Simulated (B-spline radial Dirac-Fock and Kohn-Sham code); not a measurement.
# Auger decay of the K hole in Pa⁶⁺

System: protactinium as Pa⁶⁺, [Xe] 4f14 5d10 6s2 6p5.

The computed values come from a radial atomic solver: one-electron (LDA, Dirac) transition rates at Dirac-Fock energies. Kinetic energies are configuration averages from the vacuum level; the two-hole energies are estimated from single-hole states. The rates lack the Breit term, which in heavy atoms raises K-L1L1 and K-L1L2.

```
transition  kinetic energy (eV)  width (meV)  share (%)
    K-L1L1              69970.3          197        9.8
    K-L1L2              70776.3          311       15.4
    K-L2L2              71478.9         21.4        1.1
    K-L1L3              74394.9          176        8.7
    K-L2L3              75132.7          388       19.2
    K-L3L3              78744.8          126        6.3
    K-L1M1              85902.0         80.7        4.0
    K-L1M2              86245.3         72.5        3.6
    K-L2M1              86691.3         51.2        2.5
    K-L1M3              87092.8         43.2        2.1
    K-L2M3              87886.8         80.3        4.0
    K-L1N1              89947.3         21.3        1.1
    K-L3M1              90279.2         28.0        1.4
    K-L3M2              90627.4         69.4        3.4
    K-L2N3              91129.7         20.3        1.0
    K-L3M3              91478.9         52.7        2.6
```

The listed channels hold 86 % of the non-radiative rate. Summed by principal shells, of 2.02 eV in all: KLL 60.4 %, KLM 26.1 %, KLN 6.8 %, KMM 2.7 %, KLO 1.6 %, KMN 1.4 %.
